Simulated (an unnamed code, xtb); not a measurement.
## Relative energy of two isomers of CH8O2Si3

We compare I, `O=C[Si@@H]([SiH3])[SiH2]O`, a singlet, with II, `O=C[SiH2][SiH2][SiH2]O`, a singlet. Both are isolated molecules in the gas phase, relaxed with B3LYP-D3(BJ)/def2-SVP; each stands in its lowest conformer found.

Runs give these differences E(II) − E(I): GFN2-xTB −0.69 kcal/mol; HF/STO-3G +0.14 kcal/mol (at GFN2-xTB geometries); r2SCAN-D4/def2-SVP −0.26 kcal/mol (at GFN2-xTB geometries).

Q: Which of the two would you expect CCSD(T)/def2-SVP + ΔMP2/def2-TZVPP electronic energies to favour?

A: Not settled: CCSD(T)/def2-SVP + ΔMP2/def2-TZVPP gives E(II) − E(I) = −1.27 kcal/mol, but this leans on the basis-set step: CCSD(T) alone gives −0.96 kcal/mol.

Level by level:

```tsv
level	geometry	E(II) − E(I) (kcal/mol)	departure from the last row (kcal/mol)	job, with rough time for the two
GFN2-xTB	GFN2-xTB	−0.69	+0.57	optimisation
HF/STO-3G	GFN2-xTB	+0.14	+1.40	single point, 0.62 s
r2SCAN-D4/def2-SVP	GFN2-xTB	−0.26	+1.00	single point, 4.4 s
B3LYP-D3(BJ)/def2-SVP	B3LYP-D3(BJ)/def2-SVP	−1.21	+0.06	optimisation, 73 s
HF/def2-SVP	B3LYP-D3(BJ)/def2-SVP	−1.88	−0.62	part of the CCSD(T) run
MP2/def2-SVP	B3LYP-D3(BJ)/def2-SVP	−0.68	+0.59	part of the CCSD(T) run
CCSD(T)/def2-SVP	B3LYP-D3(BJ)/def2-SVP	−0.96	+0.30	single point
CCSD(T)/def2-SVP + ΔMP2/def2-TZVPP	B3LYP-D3(BJ)/def2-SVP	−1.27		single point, 53 s
```

As drawn, both hold the same kinds of bond in the same numbers.

HF/STO-3G, r2SCAN-D4/def2-SVP find them nearly level. The largest departure from CCSD(T)/def2-SVP + ΔMP2/def2-TZVPP is that of HF/STO-3G, 1.40 kcal/mol. The last row adds to CCSD(T) the change of the MP2 difference between the two basis sets, here −0.30 kcal/mol.

With thermal terms from frequencies at re-optimised GFN2-xTB minima (ideal gas, soft modes damped towards free rotors, one conformer each, 298.15 K, 1 atm): on the last row, ΔE + ΔZPE = −0.95, ΔH = −1.23, ΔG = −0.48 kcal/mol.

The correlated steps freeze 18 core orbitals. Mirror images aren't counted in ΔG. Codes used: unnamed code, xtb 6.7.1; the last row on 2 threads of Intel(R) Xeon(R) 6975P-C (Granite Rapids) on a shared host.
